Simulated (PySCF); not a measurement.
Precursor series Ti F-CH3. All species are isolated molecules in the gas phase. One relaxed conformer stands for each flexible species; it need not be the lowest.

Method: PySCF with TPSSh-D3(BJ)/def2-TZVP // BP86-D3(BJ)/def2-SVP. 

| species | charge on the central atom (Mulliken) (e) | HOMO (eV) | HOMO–LUMO gap (eV) | coordination number |
|---|---|---|---|---|
| 0 of 4 F replaced by CH3 ([Ti(F)4]) | 1.66 | -11.38 | 7.66 | 4 |
| 1 of 4 F replaced by CH3 ([Ti(F)3(CH3)]) | 1.47 | -8.04 | 4.93 | [?] |
| 3 of 4 F replaced by CH3 ([Ti(F)(CH3)3]) | 1.24 | [?] | [?] | 4 |
| 4 of 4 F replaced by CH3 | 1.19 | -6.78 | [?] | 4 |

Question: Some entries are withheld; supply them.

Answer: 
- 1 of 4 F replaced by CH3 ([Ti(F)3(CH3)]), coordination number: 4
- 3 of 4 F replaced by CH3 ([Ti(F)(CH3)3]), HOMO (eV): -7.13
- 3 of 4 F replaced by CH3 ([Ti(F)(CH3)3]), HOMO–LUMO gap (eV): 4.76
- 4 of 4 F replaced by CH3, HOMO–LUMO gap (eV): 4.77
